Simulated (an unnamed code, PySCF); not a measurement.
Energy difference R1 → P1, each structure at its B3LYP-D3(BJ)/def2-TZVP stationary point, reached from a drawn start; harmonic modes at that level show minima.
R1, C4H6BN (SMILES B1C=CC=CN1) (charge 0, multiplicity 1):
```json
[
 {"atom": "C", "x (Å)": "1.3795", "y (Å)": "0.4339", "z (Å)": "0.0070"},
 {"atom": "C", "x (Å)": "1.0693", "y (Å)": "-0.9019", "z (Å)": "0.0079"},
 {"atom": "C", "x (Å)": "-0.2741", "y (Å)": "-1.3577", "z (Å)": "0.0012"},
 {"atom": "C", "x (Å)": "-1.3018", "y (Å)": "-0.4633", "z (Å)": "-0.0065"},
 {"atom": "N", "x (Å)": "-1.0588", "y (Å)": "0.8766", "z (Å)": "-0.0077"},
 {"atom": "B", "x (Å)": "0.2583", "y (Å)": "1.4436", "z (Å)": "-0.0014"},
 {"atom": "H", "x (Å)": "2.4263", "y (Å)": "0.7149", "z (Å)": "0.0123"},
 {"atom": "H", "x (Å)": "1.8535", "y (Å)": "-1.6530", "z (Å)": "0.0138"},
 {"atom": "H", "x (Å)": "-0.4962", "y (Å)": "-2.4153", "z (Å)": "0.0020"},
 {"atom": "H", "x (Å)": "-2.3369", "y (Å)": "-0.7785", "z (Å)": "-0.0117"},
 {"atom": "H", "x (Å)": "-1.8740", "y (Å)": "1.4699", "z (Å)": "-0.0136"},
 {"atom": "H", "x (Å)": "0.3549", "y (Å)": "2.6307", "z (Å)": "-0.0032"}
]
```
P1, C4H6BN (SMILES B1NC2C=CC12) (charge 0, multiplicity 1):
```xyz
12

C      0.693     0.971     0.854
C      1.380     0.543    -0.209
C      0.547    -0.709    -0.433
B     -0.879    -0.499    -1.157
N     -1.476    -0.097     0.039
C     -0.245    -0.225     0.840
H      0.724     1.869     1.457
H      2.210     0.955    -0.769
H      1.052    -1.674    -0.440
H     -1.335    -0.609    -2.249
H     -2.341     0.324     0.337
H     -0.328    -0.848     1.730
```

P less R. No zero-point or thermal terms.

Correlated levels freeze the cores. CBS(a, b) extrapolates the correlation energy as X⁻³ and adds the Hartree–Fock energy of set b.

The values were computed with the unnamed code (Gaussian orbitals); PySCF for the D3/D4 terms. Each number belongs to the level named beside it.

PBE/def2-TZVPP gives 61.41 kcal/mol for the reaction energy.

Where do these levels fall relative to PBE: PBE-D3(BJ)/def2-TZVPP, r2SCAN/def2-TZVPP, B3LYP/def2-TZVPP, wB97M-V/def2-TZVPP, B2PLYP/def2-TZVPP, MP2/CBS(cc-pVTZ, cc-pVQZ), MP2/CBS(cc-pVTZ, cc-pVQZ) + ΔCCSD(T)/cc-pVTZ.

PBE-D3(BJ)/def2-TZVPP 0.32; r2SCAN/def2-TZVPP 4.17; B3LYP/def2-TZVPP 5.69; wB97M-V/def2-TZVPP -1.55; B2PLYP/def2-TZVPP 4.02; MP2/CBS(cc-pVTZ, cc-pVQZ) -0.12; MP2/CBS(cc-pVTZ, cc-pVQZ) + ΔCCSD(T)/cc-pVTZ -1.26 kcal/mol. 4 of 7 lie above PBE; the widest gap is to B3LYP/def2-TZVPP.

The unnamed code is a quantum-chemistry and plane-wave program.
